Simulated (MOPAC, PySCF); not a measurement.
Protons, H atoms and electrons added to or taken from c1ccncc1. Isolated molecules, 0 K electronic values unless said otherwise. One relaxed conformer stands for each flexible species; it need not be the lowest. Strings in code marks are SMILES.

Quantity: electronic energy of isomers of C5H6N (charge +1) relative to `c1cc[nH+]cc1`, in kcal/mol. Semi-empirical values (MOPAC) are differences of heats of formation.

Level 1: PBE0-D4/def2-TZVP (PySCF)
Level 2: BP86/6-31G* // PBE0-D4/def2-TZVP (PySCF)
Level 3: HF/6-31G* // PBE0-D4/def2-TZVP (PySCF)
Level 4: PM6 // PBE0-D4/def2-TZVP (MOPAC)

```json
[
 {"species": "`C1=CC[N+]C=C1` (not the most basic site)", "level 1": "(withheld)", "level 2": "55.3", "level 3": "59.7", "level 4": "51.4"},
 {"species": "`C1=CN=CC[CH+]1` (not the most basic site)", "level 1": "53.7", "level 2": "(withheld)", "level 3": "47.7", "level 4": "40.4"},
 {"species": "`C1=CN=C[CH+]C1` (not the most basic site)", "level 1": "66.6", "level 2": "(withheld)", "level 3": "69.7", "level 4": "54.4"}
]
```

Problem. Complete the blanks.

Solution. 
- `C1=CC[N+]C=C1` (not the most basic site), level 1: 60.6
- `C1=CN=CC[CH+]1` (not the most basic site), level 2: 50.4
- `C1=CN=C[CH+]C1` (not the most basic site), level 2: 60.8
